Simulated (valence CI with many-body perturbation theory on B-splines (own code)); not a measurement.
## Fr5+: key properties

Level of theory: valence CI with perturbative core correlation (CI+MBPT): four valence electrons over a frozen Dirac-Fock core [Xe] 4f14 5d10, a basis of 9 s, 9 p, 8 d, 6 f, 3 g, 1 h functions for each j, with the one-electron correlation potential Σ1 (screened to all orders), the two-electron term Σ2, the three-electron term Σ3, Breit, model QED; selected single and double excitations, second order for the rest, scaled by the run's own slope (own B-spline code, finite nucleus).

Against measured spectra of neutral and singly charged lanthanides and actinides this method errs by a few hundred cm⁻¹ within a configuration and by up to about 5,000 between configurations. No measured levels were compared; by estimate levels hold to about 250 cm⁻¹ or 0.2 % of their energy and the worst to 1 %, as in measured heavy ions of charge 2 to 7; those with d or f electrons hold less well.

Levels are named by their leading jj configuration (3d3/2^4 stands for four electrons in 3d with j = 3/2), which in mixed levels can hold well under half, so a name can repeat and another be missing.

Rates and lifetimes use the calculated energies. Strong lines usually hold to 10 to 20 %, long lifetimes can be off by a factor of two.

Task: What is the ground level?

Result: (6s^2 6p1/2^2) J=0, composition 75 % 6s2 6p2 3P + 23 % 6s2 6p2 1S.

Task: What is the ionisation energy?

Result: 68.1 eV; NIST lists 67 ± 2 eV (theoretical).

Task: Name the longest-lived excited levels whose lifetime is computed, and their main decay.

Result: (6s^2 6p1/2 6p3/2) J=2 at 48919 cm⁻¹ lives 16.2 ms, mostly by E2 to (6s^2 6p1/2^2) J=0; (5f7/2 6s^2 6p3/2) J=5 at 250690 cm⁻¹ lives 952 μs, mostly by M1 to (5f7/2 6s^2 6p1/2) J=4; (6s^2 6p1/2 6p3/2) J=1 at 43034 cm⁻¹ lives 932 μs, mostly by M1 to (6s^2 6p1/2^2) J=0.

Task: Where does the other parity begin?

Result: At (6s 6p1/2^2 6p3/2) J=2, 154070 cm⁻¹.

Task: How well does LS coupling describe the low levels?

Result: Among the lowest 20 levels the leading LS term, summed over configurations, holds 62 % on average. For single configurations the figures are 57 % in LS and 83 % in jj coupling. Terms mix most in the J = 2 level at 216400 cm⁻¹, where the leading one holds 38 %.

Task: Among levels below 266900 cm⁻¹, which E1 lines absorb most strongly from the ground level?

Result: to (6s^2 6p1/2 6d3/2) J=1 at 46.95 nm, f = 2.78; to (6s 6p1/2^2 6p3/2) J=1 at 57.84 nm, f = 0.372; to (6s 6p1/2 6p3/2^2) J=1 at 44.63 nm, f = 0.340.

Cost: the run behind this took 4.1 min (wall time) on one thread of Arm Neoverse N1. The host was shared with other jobs.
